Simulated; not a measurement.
Reactions of CH6OS2Si (`OC(S)S[SiH3]`).

Program: an electronic-structure code. Geometries: PBE0-D4/def2-TZVP. ΔE: electronic, gas phase. CBS: MP2 limit from def2 TZ/QZ plus the TZ coupled-cluster correction, frozen cores. This one scheme is used for every species, atoms too. Functionals use def2-TZVPP. No spin–orbit coupling; open shells (•) take unrestricted orbitals. Spin–orbit coupling would lower the free atoms: a little for C, O, S, Si. Bonds to Br are less sure, by a few kJ/mol each and by 10 to 20 or more in all where they break to atoms, as the def2 sets lack core-valence functions. Scalar relativity is left out up to krypton. Each species was taken in one conformer, which may not be the lowest.

| reaction | CCSD(T)/CBS(def2) (eV) |
| --- | --- |
| `OC(S)S[SiH3]` + `COCF` → `FCO[SiH3]` + `CSC(O)S` | -0.62 |
| `OC(S)S[SiH3]` + `C=C=C(N)F` → `C=C=C(F)N[SiH3]` + `OC(S)S` | 0.09 |
| `OC(S)S[SiH3]` → `SCO[SiH2]S` | -1.49 |
| `OC(S)S[SiH3]` + H₂ → `OCS[SiH3]` + H₂S | ? |
| `OC(S)S[SiH3]` → `CS[SiH](O)S` | ? |
| `OC(S)S[SiH3]` → C• + 6 H• + O• + 2 S• + Si• | 37.16 |
| `OC(S)S[SiH3]` + HBr → `[SiH3]Br` + `OC(S)S` | -0.34 |
| `OC(S)S[SiH3]` + CH₃OH → `COC(O)S` + `[SiH3]S` | -0.02 |
| `OC(S)S[SiH3]` + `C#CSC` → `C#CS[SiH3]` + `CSC(O)S` | 0.06 |
| `OC(S)S[SiH3]` + `OB(S)S` → `[SiH3]OB(S)S` + `OC(S)S` | ? |

Problem. Fill in the missing values. (Estimate.)

Solution. Computed: `OC(S)S[SiH3]` + H₂ → `OCS[SiH3]` + H₂S: -0.63 eV; `OC(S)S[SiH3]` → `CS[SiH](O)S`: -3.06 eV; `OC(S)S[SiH3]` + `OB(S)S` → `[SiH3]OB(S)S` + `OC(S)S`: -0.31 eV.

Largest T1 diagnostic: 0.013, for `[SiH3]OB(S)S`.

Wall-clock times of runs on species here (2 to 12 atoms): PBE0-D4/def2-TZVPP single point (21 runs), 0.05 to 7.5 s each; PBE0-D4/def2-TZVP vibrational analysis (13 runs), 0.15 s to 3 min each. They ran on 2 to 4 threads of various AMD EPYC, Arm Neoverse and Intel Xeon processors (where recorded). Some hosts were shared, and the program was a development build.
